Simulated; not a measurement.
Abridged output of a molecular run:

```
Functional definition: HF
1142 factors; integrals over basis functions are off by at most 1.5e-3 eV
mean field evaluation 1: about -14227.8912 eV, gradient 3.8e1 eV
mean field evaluation 2: about -14227.8944 eV, gradient 3.8e1 eV
mean field evaluation 4: about -14231.3181 eV, gradient 3.6e0 eV
mean field evaluation 8: about -14231.3603 eV, gradient 2.3e-4 eV
mean field -14231.36031426 eV, -522.9928451865 hartree, gradient 2.7e-6 eV, S^2 0.000000; 0 other end points of the search recorded, 0 dependent functions left out
9 core orbitals not correlated: weight in the atoms' cores, before any rotation towards them, 1.000 or more for the frozen orbitals, at most 0.000 for the correlated occupied ones
reference -14231.36031426 eV, -522.9928451865 hartree; 16, 16 occupied and 89, 89 virtual orbitals, 1142 factors
second order -20.26291849 eV of doubles, -0.00000000 eV of singles
cycle   1  -21.13764689 eV  change   -8.7e-1 eV  update   9.5e-2
cycle   2  -21.64256662 eV  change   -5.0e-1 eV  update   2.7e-2
cycle   3  -21.75879913 eV  change   -1.2e-1 eV  update   1.3e-2
cycle   4  -21.75726167 eV  change    1.5e-3 eV  update   2.9e-3
cycle   5  -21.75695378 eV  change    3.1e-4 eV  update   1.2e-3
cycle   6  -21.75720307 eV  change   -2.5e-4 eV  update   4.3e-4
cycle   7  -21.75702612 eV  change    1.8e-4 eV  update   1.9e-4
cycle   8  -21.75696422 eV  change    6.2e-5 eV  update   6.2e-5
cycle   9  -21.75697832 eV  change   -1.4e-5 eV  update   2.2e-5
perturbative correction -0.53212184 eV, -0.0195551171 hartree
Total energy: -14253.64941442 eV, -523.8119545093 hartree
```

Its atoms:

```xyz
13

C    -0.466   -1.371   -0.491
C     0.467   -0.225   -0.136
N     0.716    0.600   -1.325
Si   -0.199    0.798    1.294
F     0.799    2.038    1.521
H    -1.455   -1.002   -0.783
H    -0.602   -2.055    0.350
H    -0.061   -1.935   -1.335
H     1.432   -0.650    0.168
H     1.335    1.373   -1.109
H    -0.151    1.002   -1.666
H    -1.526    1.363    0.927
H    -0.288    0.064    2.585
```

Question: Which basis set was used?
A. def2-SVP
B. cc-pV(T+d)Z
C. def2-QZVPP
D. cc-pV(Q+d)Z

Answer: A. It gives 114 functions.

Question: Write the keys of the input that set method, charge and spin (a neutral closed shell needs none for the last two).

Answer: 
```yaml
correlation: {method: ccsd_t}
```

Wall time of a run on this molecule (13 atoms): CCSD(T)/def2-SVP single point, 4.2 s. It ran on 4 threads of Intel Xeon Platinum 8488C. The host was shared, so the time is rough. The program was a development build.
